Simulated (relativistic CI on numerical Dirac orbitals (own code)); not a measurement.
## Slater and spin-orbit integrals, Ra LXXXV

Method of calculation: Dirac-Coulomb-Breit CI, orbitals from a KLI potential per configuration, QED by a radiative potential, unscaled Slater integrals (own radial code, finite nucleus).

Slater integrals F^k, G^k are unscaled and averaged over j, outside the closed core 1s2; ζ comes from projecting the Hamiltonian with its Breit term on Σ l·s of the shell.

- 2s.2p: G^1(2s,2p) = 1.9119e+06, ζ(2p) = 1.7934e+07 cm⁻¹; <r>(2s) = 0.05819, <r^2>(2s) = 0.004064, <r>(2p) = 0.05291, <r^2>(2p) = 0.003442 (bohr units).
- 2p2: F^2(2p,2p) = 1.7472e+06, ζ(2p) = 1.791e+07 cm⁻¹; <r>(2p) = 0.05295, <r^2>(2p) = 0.003446 (bohr units).
- 2p.3s: ζ(2p) = 1.8081e+07, G^1(2p,3s) = 199000 cm⁻¹; <r>(2p) = 0.05281, <r^2>(2p) = 0.003428, <r>(3s) = 0.1379, <r^2>(3s) = 0.02184 (bohr units).

Averages of the first 10 configurations, taken without configuration mixing, which lowers the lowest level and can move excited configurations by several eV; other configurations of the list can lie among them:

```
Configuration  Parity  States  Average energy above the lowest level (eV)
          2s2    even       1                                        11.9
        2s.2p     odd      12                                      2495.6
          2p2    even      15                                      5059.0
        2p.3s     odd      12                                     19142.0
        2p.3p    even      36                                     19887.6
        2s.3s    even       4                                     16619.9
        2s.3p     odd      12                                     17374.3
        2s.3d    even      20                                     17896.5
        2s.4s    even       4                                     22244.3
        2s.4p     odd      12                                     22556.6
```

Timing: the run behind this took 1 s (wall time) on one thread (processor not recorded).
